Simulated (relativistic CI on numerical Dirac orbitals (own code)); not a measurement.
Electric-dipole transitions in Pa29+

Method of calculation: Dirac-Coulomb-Breit CI, separate exchange-only KLI orbitals for each configuration, model QED (radiative potential, 1s self-energy scaled to tabulated hydrogen-like ionisation energies), unscaled Slater integrals (own radial code, finite nucleus).

CI space (outside the closed core [Kr] 4d10): 4f14 5s2, 4f14 5s 5p, 4f14 5s 5d, 4f14 5s 5f, 4f13 5s2 5p, 4f14 5p 5d, 4f14 5s 5g, 4f13 5s2 5d, 4f14 5s 6s, 4f14 5p 5g, 4f14 5s 6p, 4f14 5d 5f, 4f13 5s2 5f, 4f14 5s 6d, 4f13 5s2 6s, 4f13 5s2 6p, 4f14 5p2, 4f13 5p3, 4f13 5p2 5d, 4f14 5d2, 4f13 5p 5d2, 4f13 5d3, 4f14 5f2, 4f13 5p 5f2, 4f13 5d 5f2, 4f14 5p 5f, 4f13 5p2 5f, 4f13 5p 5d 5f, 4f14 5g2, 4f13 5p 5g2, 4f13 5d 5g2, 4f14 5d 5g, 4f13 5p 5d 5g, 4f13 5d2 5g. Double excitations out of closed p, d and f shells are left out; levels of such configurations are missing from the list, as are those of other unlisted configurations, and high levels can miss mixing partners. These lack a partner that the ground configuration has and come out too high: 4f13 5s2 6s, 4f13 5s2 6p, 4f13 5s2 5f.

```csv
λ vac (Å),Lower,Upper,A (s⁻¹),gf,Branching (%)
45.089,4f14 5s 5p 3P°_2 [4],4f14 5s 6s 3S_1 [67],1.34e+12,1.22e+00,60.6
70.056,4f13 5s2 5p 3G_3 [11],4f13 5s2 5d 3G°_3 [50],4.22e+11,2.18e+00,51.4
70.234,4f13 5s2 5p 3D_3 [7],4f13 5s2 5d 3G°_4 [38],3.19e+11,2.12e+00,39.3
70.438,4f13 5s2 5p 3G_4 [8],4f13 5s2 5d 3G°_4 [38],4.42e+11,2.96e+00,54.4
70.520,4f13 5s2 5p 3D_3 [7],4f13 5s2 5d 3F°_3 [36],6.03e+11,3.15e+00,70.9
71.198,4f13 5s2 5p 3G_3 [11],4f13 5s2 5d 3H°_4 [44],7.86e+11,5.38e+00,94.1
71.296,4f13 5s2 5p 3G_4 [8],4f13 5s2 5d 3H°_5 [34],8.01e+11,6.71e+00,95.2
71.416,4f14 5s 5p 3P°_0 [2],4f14 5s 5d 3D_1 [13],5.16e+11,1.18e+00,63.0
71.719,4f13 5s2 5p 3D_3 [7],4f13 5s2 5d 3P°_2 [32],7.36e+11,2.84e+00,87.9
71.799,4f13 5p3 3G_5 [63],4f13 5p2 5d 3H°_6 [218],1.03e+12,1.04e+01,n/a
71.889,4f13 5p3 3G_4 [70],4f13 5p2 5d 3I°_5 [275],1.03e+12,8.77e+00,n/a
72.195,4f13 5p3 3H_6 [85],4f13 5p2 5d 3I°_7 [393],1.04e+12,1.22e+01,n/a
72.254,4f14 5p2 3P_0 [5],4f14 5p 5d 3D°_1 [28],9.81e+11,2.30e+00,91.8
72.589,4f14 5s 5p 3P°_1 [3],4f14 5s 5d 3D_2 [14],8.34e+11,3.29e+00,97.2
74.409,4f14 5p2 1D_2 [10],4f14 5p 5d 3F°_3 [31],5.27e+11,3.06e+00,94.2
88.101,4f14 5s 5d 3D_2 [14],4f14 5p 5d 3D°_3 [42],6.06e+11,4.94e+00,67.3
88.598,4f14 5s 5p 3P°_2 [4],4f14 5p2 3P_2 [21],2.58e+11,1.52e+00,30.0
88.816,4f14 5s 5d 3D_1 [13],4f14 5s 5f 3F°_2 [40],7.14e+11,4.22e+00,86.5
88.906,4f14 5s 5d 3D_2 [14],4f14 5s 5f 3F°_3 [41],3.21e+11,2.66e+00,48.9
88.955,4f14 5p 5d 3F°_2 [27],4f14 5p 5f 3G_3 [73],5.47e+11,4.54e+00,90.9
89.442,4f13 5s2 5d 3H°_4 [44],4f13 5s2 5f 3I_5 [154],5.82e+11,7.68e+00,91.5
89.458,4f13 5s2 5d 3G°_4 [38],4f13 5s2 5f 3H_5 [137],4.02e+11,5.30e+00,62.4
89.581,4f13 5s2 5d 3H°_5 [34],4f13 5s2 5f 3I_6 [125],6.06e+11,9.48e+00,95.3
91.350,4f14 5s2 1S_0 [1],4f14 5s 5p 1P°_1 [6],5.17e+11,1.94e+00,100.0
93.020,4f14 5s 5d 3D_3 [15],4f14 5s 5f 3F°_4 [48],8.76e+11,1.02e+01,98.8
93.369,4f14 5s 5p 3P°_1 [3],4f14 5p2 1D_2 [10],2.05e+11,1.34e+00,85.5
95.632,4f14 5p 5d 3D°_3 [42],4f14 5p 5f 3F_4 [128],6.60e+11,8.14e+00,62.2
95.888,4f14 5s 5p 1P°_1 [6],4f14 5p2 3P_2 [21],5.87e+11,4.04e+00,68.4
96.034,4f13 5s2 5d 3H°_6 [47],4f13 5s2 5f 3I_7 [138],5.39e+11,1.12e+01,99.9
96.062,4f13 5s2 5d 3H°_5 [58],4f13 5s2 5f 3I_6 [162],5.38e+11,9.67e+00,99.7
96.163,4f13 5s2 5d 3G°_5 [53],4f13 5s2 5f 3H_6 [143],4.37e+11,7.87e+00,80.2
97.207,4f14 5s 5f 3F°_4 [48],4f14 5p 5f 3G_5 [130],9.27e+11,1.44e+01,96.5
97.920,4f14 5p 5d 3P°_2 [30],4f14 5p 5f 3D_3 [78],4.30e+11,4.33e+00,84.1
98.224,4f14 5p 5d 1F°_3 [60],4f14 5p 5f 1G_4 [156],1.15e+12,1.49e+01,85.5
98.474,4f14 5p 5d 3F°_3 [29],4f14 5p 5f 3G_4 [77],3.31e+11,4.33e+00,91.1
100.07,4f14 5p2 3P_2 [21],4f14 5p 5d 1F°_3 [60],7.46e+11,7.84e+00,60.9
103.67,4f13 5p3 3H_6 [85],4f13 5p2 5d 3I°_7 [291],4.30e+11,1.04e+01,n/a
103.68,4f13 5s2 5p 3F_3 [26],4f13 5s2 5d 3G°_4 [62],2.61e+11,3.79e+00,71.7
103.78,4f13 5s2 5p 3G_5 [17],4f13 5s2 5d 3H°_6 [47],3.58e+11,7.51e+00,100.0
103.80,4f13 5s2 5p 3G_4 [24],4f13 5s2 5d 3H°_5 [58],3.56e+11,6.33e+00,99.7
103.89,4f13 5s2 5p 3F_4 [20],4f13 5s2 5d 3G°_5 [53],2.50e+11,4.46e+00,68.9
104.31,4f14 5s 5p 3P°_2 [4],4f14 5s 5d 3D_3 [15],3.42e+11,3.90e+00,100.0
106.01,4f14 5p2 3P_1 [9],4f14 5p 5d 3P°_2 [30],2.77e+11,2.34e+00,76.4
106.98,4f14 5p2 1D_2 [10],4f14 5p 5d 3F°_3 [29],2.11e+11,2.54e+00,85.5
107.03,4f14 5p 5f 3G_5 [130],4f14 5p 5g 3H°_6 [370],8.34e+11,1.86e+01,95.6
```

Terms are leading LS components. Brackets give the number of a level in order of energy, since labels repeat. The list gives strong lines, with weight on those to low levels, without lines whose two gauges differ by over a factor of 2.5, among the lowest 400 of 10579 levels, so that lines to higher ones, which can be the strongest, are missing. Levels whose partners in the same complex of configurations lie outside the list can be far off, and so can their lines. Rates are taken at the computed energies, electric ones in the length gauge.

At this charge energies of transitions that change n are usually good to better than 1 %, and those within a shell (Δn = 0) to a few per cent.

LS names give the leading component of a level, which can be under half, so a name can repeat, a term be missing and a line seem to break the LS rules.

The run behind this needed 23 s of wall time on one thread of AMD EPYC 7R43 (Zen 3). The host was shared with other jobs, which can slow a run.
